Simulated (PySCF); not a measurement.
B(H)(Me)2(HNMe2) (C4H14BN), SMILES CBC.CNC (of its parts, which are bonded in the computed structure), neutral, multiplicity 1.

Geometry: PBE0-D3(BJ)/def2-SVP.

These are TDA-PBE0/def2-SVPD run with PySCF values and carry that method's errors.

Vertical excitations. 

| state | energy (eV) | λ (nm) | f | main pairs |
|---|---|---|---|---|
| S1 | 6.38 | 194 | 0.004 | HOMO→LUMO 97 % |
| S2 | 6.73 | 184 | 0.017 | HOMO−1→LUMO 97 % |
| S3 | 7.26 | 171 | 0.021 | HOMO→LUMO+1 95 % |
| S4 | 7.48 | 166 | 0.052 | HOMO→LUMO+2 98 % |
| S5 | 7.56 | 164 | 0.004 | HOMO−1→LUMO+1 89 % |
| S6 | 7.66 | 162 | 0.016 | HOMO→LUMO+3 92 % |
| T1 | 6.27 | 198 | 0 | HOMO→LUMO 94 % |
| T2 | 6.64 | 187 | 0 | HOMO−1→LUMO 95 % |
Triplets are in the Tamm–Dancoff approximation.
